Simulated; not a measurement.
Consider the redistribution: `N[Si@H](F)N[Si@H](N)F` + `C[SeH]` → `N[SiH](F)[SeH]` + `CN[SiH](N)F`.

Program: an electronic-structure code. Geometries: PBE0-D4/def2-TZVP. ΔE: electronic, gas phase. CCSD(T)/CBS adds triple-zeta CCSD(T) − MP2 to the extrapolated MP2 energy (def2 sets, frozen cores). Functionals use def2-TZVPP. For Se outer-core shells are correlated without core-valence functions, which leaves a few kJ/mol of doubt a bond. Scalar relativity is left out up to krypton. One conformer a species, not always the lowest.

| species | PBE0 energy (Eh) |
| --- | --- |
| `N[Si@H](F)N[Si@H](N)F` | -946.98321 |
| `C[SeH]` | -2441.73988 |
| `N[SiH](F)[SeH]` | -2847.69352 |
| `CN[SiH](N)F` | -541.01324 |

(1) Work out ΔE.

Largest T1 diagnostic among the species: 0.011.

Results:

(1) ΔE = (-2847.69352) + (-541.01324) − (-946.98321) − (-2441.73988) = 0.01633 Eh = +42.9 kJ/mol. CCSD(T)/CBS gives +52.4 kJ/mol.

The D4 term adds +6.1 kJ/mol with B3LYP and +3.6 kJ/mol with PBE0; it sums over pairs of atoms, weighted by their polarisabilities, and B3LYP, whose exchange is more repulsive, gets the larger term. In def2-TZVPP, CCSD(T) changes the Hartree–Fock value by +5.9 kJ/mol (the triples alone add +0.8 kJ/mol) and MP2 changes it by +6.4 kJ/mol.

B3LYP here is the variant with VWN-RPA as its local correlation; programs differ in this.

Wall times of runs on species here (6 to 14 atoms): PBE0-D4/def2-TZVPP single point (4 runs), 1.5 to 2.8 s each on 2 to 4 threads, plus one NVIDIA H100 GPU for one of the runs; PBE0-D4/def2-TZVP vibrational analysis (3 runs), 43 to 99 s each on 2 to 4 threads. They ran on AMD EPYC 7R13 or Intel Xeon 6975P-C (where recorded). Some hosts and some GPUs were shared with other jobs. The program was a development build.
